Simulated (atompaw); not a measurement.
# Scattering properties, PAW (atompaw) potential for vanadium

```json
{
  "Element": "vanadium (V)",
  "Generator": "atompaw 4.2.0.5",
  "Type": "PAW",
  "Functional": "PBEsol",
  "Relativity": "scalar-relativistic",
  "Frozen core": "[Ne] 3s2",
  "Valence charge": "11",
  "Reference configuration": "3p6 3d3 4s1.5 4p0 (charge +0.5)",
  "Partial waves": "4s (bound): rc 3.00 bohr; 4s channel at 2.15 Ry: rc 1.70 bohr; 3p (bound): rc 1.50 bohr; 4p (bound, empty): rc 1.60 bohr; 3d (bound): rc 2.05 bohr; 3d channel at 0.65 Ry: rc 2.05 bohr",
  "Local potential": "troulliermartins scheme with l = 3 at 1 Ry, radius 2.60 bohr",
  "Core correction": "smooth core density matched at 1.65 bohr",
  "Augmentation charge": "sinc compensation charge, radius 2.75 bohr; PAW radius 3.00 bohr; waves and projectors: custom rrkj vanderbiltortho"
}
```

The phase is arctan(r·u′/u) with u = r·R(r), unwrapped; energies in Ry, scanned from -5 to 5 Ry. A pole is an energy at which the radial function vanishes at the test radius. The pseudo phase is shifted by a multiple of π to meet the all-electron one at the reference energy, and phase errors are pseudo minus all-electron; the curves can meet again beyond the range given. Levels narrower than the energy grid can be missing from the lists of poles.

**Question.** For each channel, where are the poles, and over which energies does the pseudopotential scatter like the atom?

**Answer.**

```json
{"channel": "s", "radius (bohr)": "3.01", "reference energy (Ry)": "-0.57", "poles, all-electron": "0.76", "poles, pseudo": "0.36, 0.89", "unbroken range about the reference energy with phases within 0.05 rad": "below 0.2", "phase error 1 Ry above the reference energy (rad)": "-0.256"}
{"channel": "p", "radius (bohr)": "3.01", "reference energy (Ry)": "-0.29", "poles, all-electron": "-3.50, 1.54", "poles, pseudo": "-3.50, 1.54", "unbroken range about the reference energy with phases within 0.05 rad": "below 3.5", "phase error 1 Ry above the reference energy (rad)": "+0.000"}
{"channel": "d", "radius (bohr)": "3.01", "reference energy (Ry)": "-0.64", "poles, all-electron": "-0.53, 2.88", "poles, pseudo": "-0.53, 2.90", "unbroken range about the reference energy with phases within 0.05 rad": "below 4.6", "phase error 1 Ry above the reference energy (rad)": "+0.000"}
```

Phases in the d channel:

| E (Ry) | all-electron | pseudo |
| --- | --- | --- |
| -5.00 | 1.419 | 1.419 |
| -4.52 | 1.411 | 1.411 |
| -4.04 | 1.401 | 1.401 |
| -3.56 | 1.390 | 1.390 |
| -3.08 | 1.375 | 1.375 |
| -2.60 | 1.356 | 1.356 |
| -2.12 | 1.329 | 1.329 |
| -1.64 | 1.286 | 1.286 |
| -1.16 | 1.192 | 1.192 |
| -0.68 | -0.667 | -0.667 |
| -0.20 | -1.836 | -1.836 |
| 0.28 | -2.064 | -2.064 |
| 0.76 | -2.656 | -2.656 |
| 1.24 | -3.969 | -3.968 |
| 1.72 | -4.439 | -4.438 |
| 2.20 | -4.600 | -4.598 |
| 2.68 | -4.686 | -4.683 |
| 3.16 | -4.748 | -4.743 |
| 3.64 | -4.806 | -4.797 |
| 4.12 | -4.877 | -4.859 |
| 4.60 | -4.997 | -4.950 |

Cost: the atompaw run behind this took 2 s of wall time on one thread (processor not recorded).
